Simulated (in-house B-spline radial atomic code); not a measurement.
RPA and G0W0 on PBE: Am II (Am+)

Configuration [Rn] 5f7 7s1, highest spin, mean-field start PBE. Computed with a B-spline radial code for spherical atoms: all electrons, scalar-relativistic (spin-free one-electron X2C), finite nucleus, each spin shell either full or empty, empty states to l = 9 with an (l + 1/2)⁻⁴ tail; G0W0 by contour deformation at full frequency.

Without the two-electron picture change, the correlation of inner shells comes somewhat too large for so heavy an element.

RPA overbinds a lone outer s electron by self-correlation, and G0W0 tends to as well.

Command:
```bash
python run_gw.py task.json out
```
Settings (radii: box in bohr, nucleus in fm):
```
Z                        95
electrons                94
configuration            [Rn] 5f7 7s1
hamiltonian              x2c
method                   pbe,pbe
lmax                     9
rms_radius               5.9048
spin_polarised           True
box_radius               23.78
intervals                69
ion_configuration        [Rn] 5f7
```

Cost of the run: 26 s on 1 thread of Arm Neoverse V2, on a shared host.

Energies (hartree):

```json
{"term": "mean-field total", "value": "-30400.73790"}
{"term": "Hartree-Fock functional on these orbitals", "value": "-30391.54283"}
{"term": "direct second order", "value": "-10.231"}
{"term": "second-order exchange", "value": "2.5484"}
{"term": "SOSEX correction", "value": "2.3479"}
```

Q: What is the RPA correlation energy, and what remains with SOSEX?

A: RPA gives -8.7966 hartree (-2.55 eV per electron); RPA + SOSEX gives -6.4487, and the second-order doubles -7.6823 hartree (no singles). SOSEX takes back 27 % of the RPA value.

Quasi-particle levels (eV):

| level | occupied | mean field | Σx - vxc | Σc | QP weight | G0W0 |
| --- | --- | --- | --- | --- | --- | --- |
| 7s up | yes | -9.427 | -1.63 | ? | ? | ? |
| 7s down | no | -7.906 | 3.93 | -2.23 | 0.827 | -6.207 |

G0W0 = mean field + (Σx - vxc) + Σc, with Σc (partial-wave tail included) taken at the quasi-particle energy. Only the outer levels were computed. Levels of low weight are left out.

Q: Where does G0W0 put 7s up?

A: At -12.348 eV, with Σc = -1.29 eV and a quasi-particle weight of 0.863. The tabulated removal energy is 11.7 ± 0.4 eV (NIST, semi-empirical); the calculation leaves out spin-orbit coupling, Breit and QED terms, and what these don't explain is the method's own error.

Q: What does it cost to remove one electron (to [Rn] 5f7) by differences of total energies, each species on its own start (correlation terms add to the Hartree-Fock functional)?

A: PBE 12.194 eV, Hartree-Fock functional 10.740 eV, + RPA 12.379 eV, + RPA + SOSEX 11.692 eV, + second order 13.312 eV. Tabulated: 11.7 ± 0.4 eV (NIST, semi-empirical); the calculation leaves out spin-orbit coupling, Breit and QED terms, and what these don't explain is the method's own error.
